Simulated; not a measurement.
Trial structure: [WF4(OH)]+, start shape: square pyramidal, O at the apex, trans F/F, F/F.

```xyz
7

W      0.0053     0.0010    -0.4351
F      0.0053    -1.7733    -0.8123
F     -1.7708     0.0010    -0.8126
F      0.0053     1.7769    -0.8126
F      1.7606     0.0010    -0.8082
O      0.0053     0.0010     1.3533
H     -0.0111    -0.0078     2.3275
```
Charge +1, spin multiplicity 1.

Question: What does the optimisation end at, by PBE0/def2-TZVP with def2 ECPs, restricted as run?

Answer: After 5 energy evaluations the energy has fallen by 15.39 kJ/mol and the intended bonds are there, in a shape that is square pyramidal, O at the apex. The end point (C4v): a very flat stationary point that keeps the start's symmetry (lowest mode 8i cm⁻¹, too small to tell a minimum from a shallow saddle).

Final geometry:
```xyz
7

W      0.0018     0.0011    -0.3510
F      0.0015    -1.7320    -0.8562
F     -1.7314     0.0010    -0.8556
F      0.0015     1.7345    -0.8549
F      1.7348     0.0010    -0.8562
O      0.0040     0.0013     1.4011
H     -0.0123    -0.0073     2.3729
```

Another start of this set ends 2.38 kJ/mol lower at this level (trigonal bipyramidal, trans F/O; that end against this one: O–W 1.79 against 1.75 Å; O–W–F angles differing by up to 74°; C3v). Spin–orbit coupling is left out, which matters for heavy atoms. Bonds are judged by distance (1.2 times the sum of covalent radii, 1.32 for bridging hydrogen, 1.5 where pieces are held stiffly; atoms across a flat four-ring of two O, N, S or halogen bridges, and doubly bridged s-block atoms, are not joined).
